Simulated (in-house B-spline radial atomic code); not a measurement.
## Binding energies in Es XI (Es10+)

NIST's tabulated ground configuration is [Xe] 4f14 5d10 5f7 6s2 6p2; each binding energy is the energy of the ion with one electron taken from that subshell, relaxed, less that of the parent. Level of theory: Dirac-Hartree-Fock, average of configuration, Fermi nucleus of rms radius 5.85048 fm; calculated with a radial B-spline atomic code at the basis-set limit. Energies include first-order Breit, QED and recoil terms.

```tsv
subshell	X-ray name	binding energy (eV)	-ε (eV)	relaxation (eV)
1s	K	138570	139634.0	108.2
2s	L1	26969.1	27170.8	63.3
3s	M1	7165.7	7230.6	34.8
3d3/2	M4	4796.1	4843.4	36.4
4s	N1	2064.5	2087.3	15.1
4d3/2	N4	1208.7	1224.3	13.7
4d5/2	N5	1145.5	1159.6	13.1
5s	O1	611.2	618.1	4.9
5d3/2	O4	314.8	318.2	3.2
5d5/2	O5	301	304.0	2.9
6s	P1	208.8	210.0	0.7
6p	-	168.1	168.8	0.5
5f	-	164	165.6	1.7
```

Relaxation = -ε minus the binding energy without Breit, QED and recoil terms.

What does it cost to remove two 1s electrons?

279490 eV, which is 2351 eV more than the two single binding energies together.

Timing: 38 timed runs behind this took 1.2 to 1.7 s of wall time each (median 1.3 s), on one thread (processor not recorded).
